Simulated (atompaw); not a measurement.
**Plane-wave convergence, PAW (atompaw) potential for curium (Cm)**

curium (Cm), PAW, made with atompaw 4.2.0.5 (PBE, scalar-relativistic). Core [Xe] 4f14 5d10 5f7, reference 6s2 6p6 6d1 7s2 7p0. Waves: 6s (bound): rc 2.10 bohr; 7s (bound): rc 1.80 bohr; 6p (bound): rc 2.25 bohr; 7p (bound, empty): rc 3.00 bohr; 6d (bound): rc 3.00 bohr; 6d channel at 1.6 Ry: rc 3.00 bohr. Local part: bessel scheme, radius 2.95 bohr. Core correction: smooth core density matched at 1.95 bohr. Augmentation charge: besselshape compensation charge, radius 2.80 bohr; PAW radius 3.00 bohr; waves and projectors: custom polynom2 7 10 vanderbiltortho.

The pseudo-atom Hamiltonian at the reference potential is diagonalised in spherical Bessel functions j_l(qr) that vanish at 20 bohr, with q² up to the cutoff. All-electron valence levels (Ry): 6s -4.1198, 7s -0.3327, 6p -1.9073, 7p -0.0818, 6d -0.1475.

Problem. How do the lowest levels (Ry) of each channel move with the cutoff, and are there ghosts?

Solution.

```tsv
cutoff (Ry)	s #1	s #2	s #3	p #1	p #2	p #3	d #1	d #2	f #1	f #2	Σ f·Δε (mRy)
8	-4.1086	-0.3229	-0.0021	-1.8813	-0.0809	0.0498	-0.1344	0.0519	0.0957	0.2069	210.9
10	-4.1180	-0.3298	-0.0030	-1.9016	-0.0814	0.0496	-0.1420	0.0513	0.0957	0.2069	48.7
12	-4.1188	-0.3320	-0.0033	-1.9033	-0.0815	0.0496	-0.1450	0.0510	0.0957	0.2069	30.0
15	-4.1189	-0.3325	-0.0034	-1.9044	-0.0815	0.0496	-0.1453	0.0510	0.0957	0.2069	21.6
18	-4.1195	-0.3327	-0.0034	-1.9060	-0.0816	0.0495	-0.1461	0.0509	0.0957	0.2069	10.0
21	-4.1197	-0.3327	-0.0034	-1.9069	-0.0817	0.0495	-0.1469	0.0509	0.0957	0.2069	3.2
25	-4.1198	-0.3327	-0.0034	-1.9072	-0.0817	0.0495	-0.1470	0.0509	0.0957	0.2069	0.9
30	-4.1198	-0.3327	-0.0034	-1.9072	-0.0817	0.0495	-0.1471	0.0508	0.0957	0.2069	0.7
35	-4.1198	-0.3327	-0.0034	-1.9072	-0.0817	0.0495	-0.1474	0.0508	0.0957	0.2069	0.4
400	-4.1198	-0.3327	-0.0034	-1.9073	-0.0817	0.0495	-0.1475	0.0508	0.0957	0.2069	0.0
```

Result: no extra level below or beside the all-electron valence levels (s, p, d, f tested); 10 mRy is reached at 21 Ry and 1 mRy at 25 Ry.

Cost: the atompaw run behind this took 18 s of wall time on one thread (processor not recorded).
